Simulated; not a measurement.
Values are calculated unless marked as measured or tabulated.
Neutral tantalum, configuration [Xe] 4f14 5d3 6s1 6f1 (not the ground configuration). Code: a radial shooting solver on a logarithmic mesh with Libxc functionals. Model: scalar-relativistic Kohn-Sham, SCAN, spin-polarised, spherical densities, finite nucleus; open shells are filled with parallel spins first (spin-orbit coupling, left out, can overturn this in heavy ions); meta-GGA in the generalised Kohn-Sham scheme; Fermi nuclear charge, rms radius 5.3507 fm.

Normalised radial functions P(r) = r R(r), r in bohr:

r,5p up,5p down,4f up
0.005428,0.0259,0.0262,0.0000
0.007842,0.0460,0.0467,0.0000
0.01142,0.0799,0.0811,0.0001
0.01664,0.1306,0.1326,0.0005
0.02423,0.1933,0.1962,0.0019
0.03529,0.2415,0.2451,0.0068
0.05099,0.2173,0.2206,0.0226
0.07426,0.0534,0.0542,0.0700
0.1082,-0.2191,-0.2224,0.1906
0.1575,-0.3428,-0.3479,0.4375
0.2294,-0.0263,-0.0266,0.8110
0.3341,0.4617,0.4686,1.1665
0.4828,0.3548,0.3594,1.2575
0.7031,-0.4280,-0.4354,1.0158
1.024,-0.9886,-1.0021,0.6248
1.492,-0.8351,-0.8348,0.2879
2.172,-0.3754,-0.3552,0.0962
3.164,-0.0866,-0.0742,0.0213
4.571,-0.0091,-0.0067,0.0027
6.658,-0.0002,-0.0002,0.0001
9.697,0.0000,0.0000,0.0000
14.12,0.0000,0.0000,0.0000
20.57,0.0000,0.0000,0.0000
29.96,0.0000,0.0000,0.0000
43.28,0.0000,0.0000,0.0000
63.04,0.0000,0.0000,0.0000
91.82,0.0000,0.0000,0.0000

5p up: eigenvalue -46.378 eV, 3 radial nodes at r = 0.0804, 0.234, 0.584 bohr, <r> = 1.30 bohr, 90 % of the charge inside 1.92 bohr. 5p down: eigenvalue -45.195 eV, 3 radial nodes at r = 0.0804, 0.234, 0.584 bohr, <r> = 1.28 bohr, 90 % of the charge inside 1.87 bohr. 4f up: eigenvalue -31.141 eV, 0 radial nodes, <r> = 0.642 bohr, 90 % of the charge inside 1.08 bohr.

Empty levels of this run are not shown, since the potential may be unsettled where no density lies.

Time and hardware: the calculation behind this needed 0.37 s of wall time on one thread (processor not recorded).
